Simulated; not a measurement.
Cartesian coordinates in Å:
```
C -1.863 0.840 0.729
Si -0.354 0.051 1.511
Si 0.770 -1.283 -0.053
Si 1.485 0.070 -1.824
F 0.259 1.019 -2.268
H -2.372 1.491 1.442
H -2.571 0.076 0.399
H -1.577 1.434 -0.142
H -0.737 -0.777 2.689
H 0.599 1.095 1.984
H -0.126 -2.352 -0.577
H 1.977 -1.930 0.537
H 2.600 0.958 -1.401
H 1.909 -0.692 -3.027
```

Charge 0, multiplicity 1.

Q: List the ωB97M-V/def2-TZVPP orbital energies in eV (the Gaussian-basis code of the program). (Best estimate.)

A: The calculation gave: Occupied: -1807.84, -1806.85, -1806.74, -677.36, -281.15, -148.82, -147.95, -147.89, -102.99, -102.91, -102.91, -102.06, -102.05, -102.04, -101.99, -101.99, -101.98, -35.86, -22.47, -18.93, -17.72, -16.35, -15.30, -15.25, -14.71, -14.08, -14.02, -12.48, -11.95, -11.82, -11.52, -10.70, -9.80. Lowest empty: 1.00, 1.79, 1.99, 2.10, 2.30, 2.90, 3.47, 3.59.

Wall time of a run on this molecule (14 atoms): wB97M-V/def2-TZVPP single point, 8.1 s. It ran on one NVIDIA H100 GPU, with 2 threads of AMD EPYC 7R13. The host and GPU were shared, and the program was a development build.
